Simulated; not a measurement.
Q: Charge is removed step by step from the 4p down level of Sn3+, starting from [Ar] 3d10 4s2 4p(up 3, down 3) 4d10 5s1. Level of theory: non-relativistic Kohn-Sham, PBE, spin-polarised, spherical densities, point nucleus; open shells are filled with parallel spins first (spin-orbit coupling, left out, can overturn this in heavy ions); relativity is left out, which matters for an element this heavy (a radial shooting solver on a logarithmic mesh with Libxc functionals). At the starting occupation the eigenvalue is -116.51 eV. Estimate the energy to remove one whole electron from this level, the eigenvalue at the end, and how far E(n) bends from a straight line.

A: Delta-SCF 126.20 eV; final eigenvalue -136.07 eV; the deviation from the straight line is -2.446 eV at 0.5 electron removed, the largest on the grid computed. Slater's transition state (half an electron removed) gives 126.16 eV. Integrating minus the eigenvalue over the occupation (Janak's theorem) gives 126.20 eV. The mean slope of the eigenvalue, de/dn, is 19.6 eV per electron.

Cost: 11 timed runs behind this took 0.16 to 0.17 s of wall time each (median 0.16 s), on one thread (processor not recorded).
